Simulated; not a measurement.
All-electron atom: La2+ in [Xe] 5d1. All-electron calculation, Dirac Kohn-Sham, Wu-Cohen GGA, spin-unpolarised, spherical densities, finite nucleus; open shells fill j = l - 1/2 first; Fermi nuclear charge, rms radius 4.855 fm. Program: a radial shooting solver on a logarithmic mesh with Libxc functionals.

Spin-orbit splittings of the eigenvalues, e(l+1/2) - e(l-1/2), with zeta = 2 splitting/(2l+1) and mean radii in bohr:

\begin{tabular}{lrrrrr}
shell & occ. & splitting (eV) & zeta (eV) & <r> j=l-1/2 & <r> j=l+1/2 \\ \hline
2p & 6 & 413.2 & 275.4 & 0.08990 & 0.09601 \\
3p & 6 & 80.50 & 53.67 & 0.2747 & 0.2868 \\
3d & 10 & 17.22 & 6.890 & 0.2578 & 0.2616 \\
4p & 6 & 17.17 & 11.44 & 0.6746 & 0.7017 \\
4d & 10 & 2.979 & 1.192 & 0.7621 & 0.7718 \\
5p & 6 & 2.558 & 1.706 & 1.736 & 1.812 \\
5d & 1 & 0.2468 & 0.09871 & 2.557 & 2.593 \\
\end{tabular}

Time and hardware: the run behind this took 0.13 s (wall time) on one thread of Intel Xeon Platinum 8375C. The host was shared, so the time is rough.
